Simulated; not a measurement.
A set of 12 reactions (redistribution), with CCSD(T)/CBS values in kJ/mol:

```tsv
reaction	ΔE
`CO[SiH](O)O[SiH3]` + `CBCS` → `C[SiH](O)O[SiH3]` + `COBCS`	-17.3
`C#[C][GeH]([NH2])[SH]` + `CB(Cl)Cl` → `[CH3][GeH]([NH2])[SH]` + `C#CB(Cl)Cl`	-3.9
`[F][Zn][BH][SiH3]` + `CC(C)O[SiH3]` → `CC(C)[O][Zn][F]` + `[SiH3]B[SiH3]`	77.1
`N[Si](O)(F)Cl` + `NB1B[SiH2]1` → `N[SiH](O)Cl` + `NB1[SiH2]B1F`	102.4
`CB([SiH3])CF` + `[NH2][In]([OH])[Br]` → `OB([SiH3])CF` + `[CH3][In]([NH2])[Br]`	-93.6
`C[SiH2]P` + `CO[SiH2]N` → `N[SiH2]OP` + `C[SiH2]C`	-64.9
`C=[CH][GeH2][SiH3]` + `C=CBCl` → `C=[CH][GeH2][CH]=C` + `[SiH3]BCl`	80.9
`C=CBI` + `[OH][GeH2][SiH2][SiH3]` → `C=CB[SiH2][SiH3]` + `[OH][GeH2][I]`	18.7
`C[Si@@H](O)O[Si@H](O)Cl` + `[CH3][GaH2]` → `C[SiH](O)[GaH2]` + `CO[SiH](O)Cl`	230.9
`[SiH3][O][Zn][Cl]` + `[OH][Ga]([SH])[Cl]` → `[Cl][Zn][Cl]` + `[OH][Ga]([SH])[O][SiH3]`	-27.9
`FB(F)S` + `FB(F)C[SiH3]` → `FB(F)B(F)F` + `[SiH3]CS`	167.8
`O[SiH2][Si](O)(F)F` + `O[SiH](F)N[SiH3]` → `O[SiH](F)N[Si](O)(F)F` + `O[SiH2][SiH3]`	-41.4
```

Gas-phase electronic energies from the program, PBE0-D4/def2-TZVP geometries. CCSD(T)/CBS adds triple-zeta CCSD(T) − MP2 to the extrapolated MP2 energy (def2 sets, frozen cores). This one scheme is used for every species. Functionals use def2-TZVPP. B3LYP here is the variant with VWN-RPA as its local correlation; programs differ in this. def2 core potentials past Kr. For Br, Ga, Ge, I, In outer-core shells are correlated without core-valence functions, which leaves a few kJ/mol of doubt a bond. Scalar relativity is left out up to krypton. One conformer a species, not always the lowest. Close contacts that the SMILES don't draw, and that count in the energies: S···B 2.15 Å in `CBCS`.

Question: Give the mean, mean absolute and largest difference (level minus CCSD(T)/CBS, kJ/mol) for: PBE-D4, PBE0-D4, B3LYP-D4, B2PLYP, r2SCAN, PBE0, B3LYP, HF/def2-TZVPP, SCS-MP2/def2-TZVPP, CCSD/def2-TZVPP, MP2/def2-QZVPP, SCS-MP2/def2-QZVPP, HF/CBS(def2), MP2/CBS(def2). (An estimate is asked.)

Answer: the program gave:
```
             level  mean  mean absolute  largest
            PBE-D4  -2.6            7.8    -26.2
           PBE0-D4  -1.3            5.6    -17.2
          B3LYP-D4  -1.3            4.9    -11.0
            B2PLYP  -0.2            4.1      6.3
            r2SCAN   0.9            4.9     12.6
              PBE0  -1.7            6.5    -20.9
             B3LYP  -2.0            7.1    -17.3
     HF/def2-TZVPP  -1.5            7.4    -16.3
SCS-MP2/def2-TZVPP   1.0            2.8      5.6
   CCSD/def2-TZVPP  -0.7            2.4     -6.5
    MP2/def2-QZVPP   3.2            4.7     11.7
SCS-MP2/def2-QZVPP   1.1            2.6     -6.3
      HF/CBS(def2)  -1.7            7.2    -17.0
     MP2/CBS(def2)   3.4            4.7     12.1
```

The largest T1 diagnostic in the set is 0.016, for `[F][Zn][BH][SiH3]` (customary mark 0.02).

CCSD(T)/CBS is a level of theory with its own doubt, and the functionals carry their triple-zeta basis error, so these figures describe this set and don't rank the functionals.

Wall times of runs on species here (3 to 15 atoms): PBE-D4/def2-TZVPP single point (48 runs), 0.8 to 12 s each on 2 to 4 threads, plus one NVIDIA H100 GPU for 5 of the runs; PBE0-D4/def2-TZVPP single point (48 runs), 1.1 to 11 s each on 2 to 4 threads, plus one NVIDIA H100 GPU for 5 of the runs; CCSD(T)/def2-QZVPP single point (4 runs), 3.7 to 20 s each on one NVIDIA H100 GPU, with 2 threads; MP2/def2-QZVPP single point (40 runs), 3.5 to 50 s each on 2 to 4 threads, plus one NVIDIA H100 GPU for 6 of the runs; CCSD(T)/def2-TZVPP single point (44 runs), 2.2 s to 17 min each on 2 to 4 threads, plus one NVIDIA H100 GPU for 11 of the runs; PBE0-D4/def2-TZVP vibrational analysis (29 runs), 5.5 s to 4.6 min each on 2 to 4 threads, plus one NVIDIA H100 GPU for one of the runs. They ran on various AMD EPYC, Arm Neoverse and Intel Xeon processors (where recorded). Some hosts and some GPUs were shared with other jobs. The program was a development build.
